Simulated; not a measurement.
Problem. The mean radii <r> (bohr) of the occupied orbitals of an atom or ion are listed with their occupations. Calculated with a radial shooting solver on a logarithmic mesh with Libxc functionals: Dirac Kohn-Sham, PBE, spin-unpolarised, spherical densities, finite nucleus; Fermi nuclear charge, rms radius of each element as measured or else 0.836 A^(1/3) + 0.57 fm.

orbital  occ.      <r>
1s1/2       2  0.01434
2s1/2       2  0.05946
2p1/2       2  0.04833
2p3/2       4  0.05815
3s1/2       2   0.1547
3p1/2       2   0.1455
3p3/2       4   0.1632
3d3/2       4   0.1410
3d5/2       6   0.1463
4s1/2       2   0.3376
4p1/2       2   0.3365
4p3/2       4   0.3724
4d3/2       4   0.3710
4d5/2       6   0.3819
4f5/2       6   0.3761
4f7/2       8   0.3817
5s1/2       2   0.7152
5p1/2       2   0.7480
5p3/2       4   0.8280
5d3/2       4   0.9448
5d5/2       6   0.9744
6s1/2       2    1.604
6p1/2       2    1.807
6p3/2       4    2.041
7s1/2       1    4.028
6d3/2       1    3.132

Name the element and its charge. Open shells, if any, fill j = l - 1/2 first.

Solution. Z = 89, actinium, charge +1: Ac+ in [Rn] 6d1 7s1. The 1s radius gives Z: for a bare nucleus <r> = (2 gamma + 1)/(2Z) with gamma = sqrt(1 - (Z/c)^2), 0.01416 bohr for Z = 89, and screening makes it slightly larger (0.01434 here). The occupations add up to 88, and the charge is Z minus that.

Run time: the run behind this took 0.21 s of wall time on one thread (processor not recorded).
